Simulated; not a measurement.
Ionisation ladder of fluorine, from F I to F IX. Each ion is in the ground configuration listed by NIST, and IE = E(next ion) - E(this ion), with E = 0 for the bare nucleus. Calculated with a radial shooting solver on a logarithmic mesh with Libxc functionals: scalar-relativistic Kohn-Sham, BLYP, spin-polarised, spherical densities, point nucleus; open shells are filled with parallel spins first.

| species | configuration | E (hartree) | IE, Delta-SCF (eV) | IE, NIST (eV) | kind | error (eV) |
|---|---|---|---|---|---|---|
| F I | [He] 2s2 2p5 | -99.85198 | 17.851 | 17.423 | exp. | +0.428 |
| F II | [He] 2s2 2p4 | -99.19597 | 35.095 | 34.971 | exp. | +0.124 |
| F III | [He] 2s2 2p3 | -97.90626 | 63.034 | 62.708 | semi-emp. | +0.326 |
| F IV | [He] 2s2 2p2 | -95.58982 | 87.908 | 87.18 | semi-emp. | +0.733 |
| F V | [He] 2s2 2p1 | -92.35926 | 114.70 | 114.25 | semi-emp. | +0.5 |
| F VI | [He] 2s2 | -88.14407 | 155.67 | 157.16 | exp. | -1.5 |
| F VII | [He] 2s1 | -82.42319 | 186.27 | 185.19 | exp. | +1.1 |
| F VIII | [He] | -75.57777 | 953.97 | 953.90 | theory | +0.1 |
| F IX | 1s1 | -40.52002 | 1102.6 | 1103.1 | theory | -0.5 |

Reference values: NIST Atomic Spectra Database (exp. = measured, semi-emp. = semi-empirical, theory = theoretical value adopted there). Errors are taken from the NIST values before rounding. The ionisation energy per charge of the ion left behind rises most, in proportion, at F VIII ([He]), from 26.610 to 119.25 eV. Against the entries that are not theoretical the mean signed error is +0.6 % and the largest +2.5 %. Open shells are spherical and high-spin; term and fine-structure splittings are not resolved.

Run times: 9 timed runs behind this took 0.04 to 5.4 s of wall time each (median 0.1 s), on one thread (processor not recorded).
